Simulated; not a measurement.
Neutral tellurium, configuration [Kr] 4d10 5s2 5p4.

All-electron calculation, scalar-relativistic Kohn-Sham, HCTH/407, spin-polarised, spherical densities, finite nucleus; open shells are filled with parallel spins first (spin-orbit coupling, left out, can overturn this in heavy ions); Fermi nuclear charge, rms radius 4.7423 fm. Program: a radial shooting solver on a logarithmic mesh with Libxc functionals.

Energy parts (Ry):
total: -13597.13247
kinetic: 14243.70166
electron-nucleus: -32888.03384
Hartree: 5407.26014
exchange-correlation: -360.06043

Orbitals (lengths in bohr, moments of r in powers of bohr):
orbital  occ.  eigenvalue (Ry)      <r^4>
1s up       1        -2323.861  2.876e-06
1s down     1        -2323.856  2.876e-06
2s up       1        -356.8751  0.0004927
2s down     1        -356.8730  0.0004927
2p up       3        -320.5796  0.0003551
2p down     3        -320.5758  0.0003551
3s up       1        -71.13485    0.02136
3s down     1        -71.13132    0.02136
3p up       3        -59.31866    0.02244
3p down     3        -59.31456    0.02244
3d up       5        -41.43785    0.01978
3d down     5        -41.43392    0.01977
4s up       1        -12.16089     0.6419
4s down     1        -12.15409     0.6411
4p up       3         -8.49062     0.8991
4p down     3         -8.48417     0.8945
4d up       5         -3.13556      2.149
4d down     5         -3.12193      2.075
5s up       1         -1.17213      37.24
5s down     1         -1.05175      38.82
5p up       3         -0.49382      106.3
5p down     1         -0.37883      154.3

The highest occupied level is 5p down at -5.154 eV. Spin moment in Bohr magnetons: 2. For comparison, the ionisation energy in NIST's Atomic Spectra Database is 9.010 eV (measured). In exact Kohn-Sham theory the highest level is minus the ionisation energy, but local and semilocal functionals leave it too shallow, through self-interaction and a potential that decays too fast; potentials with the right tail come closer.

The run behind this needed 0.32 s (wall time) on one thread (processor not recorded).
